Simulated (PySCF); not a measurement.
Predicted microwave data (PBE0-D3(BJ)/def2-SVP geometry optimisation, gas phase in PySCF 2.14.0) for one isomer of C10H18:

```
Rotational constants : A = 2802, B = 647.4, C = 639.1 MHz
Dipole components    : |μa| = 0.08 D, |μb| = 0.03 D, |μc| = 0.22 D
Inertial defect      : -170.26 u·Å²
κ                    : -0.99
```

Question: Which structure is it? (One computed conformer of each.)
A. `[CH3:1][CH2:2][CH2:3][C@H:4]1[CH2:5][CH2:6][C:7]2([CH2:8][CH2:9]2)[CH2:10]1` with C1–C2–C3–C4 -179°, C2–C3–C4–C5 178°, C3–C4–C5–C6 167°, C4–C5–C6–C7 -34°, C5–C6–C7–C8 -130°, C6–C7–C8–C9 -109°
B. `[CH3:1][C@@H:2]1[CH2:3][CH2:4][C@@H:5]2[CH2:6][CH2:7][CH2:8][C@H:9]2[CH2:10]1` with C1–C2–C3–C4 -74°, C2–C3–C4–C5 -54°, C3–C4–C5–C6 175°, C4–C5–C6–C7 -160°
C. `[CH3:1][C@@H:2]1[CH2:3][CH2:4][C@H:5]([CH:6]2[CH2:7][CH2:8][CH2:9]2)[CH2:10]1` with C4–C5–C6–C7 71°, C1–C2–C3–C4 -167°, C2–C3–C4–C5 37°, C3–C4–C5–C6 106°, C5–C6–C7–C8 142°
D. `[CH2:1]1[CH2:2][CH2:3][C@H:4]2[CH2:5][CH2:6][CH2:7][CH2:8][C@@H:9]2[CH2:10]1` with C10–C1–C2–C3 -55°, C1–C2–C3–C4 55°, C2–C3–C4–C5 180°, C3–C4–C5–C6 180°
E. `[CH3:1][C:2]([CH3:3])([CH3:4])/[CH:5]=[CH:6]\[CH:7]1[CH2:8][CH2:9][CH2:10]1` with C5–C6–C7–C8 131°, C6–C7–C8–C9 141°, C7–C8–C9–C10 -20°, C8–C9–C10–C7 20°, C6–C7–C10–C9 -141°

Answer: E. It is CC(C)(C)/C=C\C1CCC1. The candidates at the same level (rigid rotor, commonest isotopes):

| SMILES | A (MHz) | B (MHz) | C (MHz) | μa (D) | μb (D) | μc (D) | Δ (u·Å²) | point group | rotor |
| --- | --- | --- | --- | --- | --- | --- | --- | --- | --- |
| C[C@@H]1CC[C@H](C2CCC2)C1 | 3032 | 708.4 | 624.3 | 0.14 | 0.02 | 0.07 | -70.54 | C1 | near-prolate asymmetric top |
| CCC[C@H]1CCC2(CC2)C1 | 2948 | 628.9 | 560.4 | 0.20 | 0.10 | 0.08 | -73.14 | C1 | near-prolate asymmetric top |
| CC(C)(C)/C=C\C1CCC1 | 2802 | 647.4 | 639.1 | 0.08 | 0.03 | 0.22 | -170.26 | near Cs | – |
| C[C@@H]1CC[C@@H]2CCC[C@H]2C1 | 2383 | 998.3 | 825.1 | 0.11 | 0.01 | 0.03 | -105.80 | C1 | asymmetric top |
| C1CC[C@H]2CCCC[C@@H]2C1 | 2438 | 1019 | 771.6 | 0.00 | 0.00 | 0.00 | -48.26 | C2h | asymmetric top |

`C[C@@H]1CC[C@H](C2CCC2)C1` has B 9 % too high; `C1CC[C@H]2CCCC[C@@H]2C1` has B 57 % too high; `C[C@@H]1CC[C@@H]2CCC[C@H]2C1` has B 54 % too high; `CCC[C@H]1CCC2(CC2)C1` has C 12 % too low. No structure here is proved a minimum.

Timing: 5 timed runs behind this (PBE0-D3(BJ)/def2-SVP geometry optimisation; inputs of 28 atoms) took 2.4 to 8.6 min of wall time each (median 5.7 min), on one thread of Arm Neoverse V1 (where recorded). Some hosts were shared, so the times are rough.
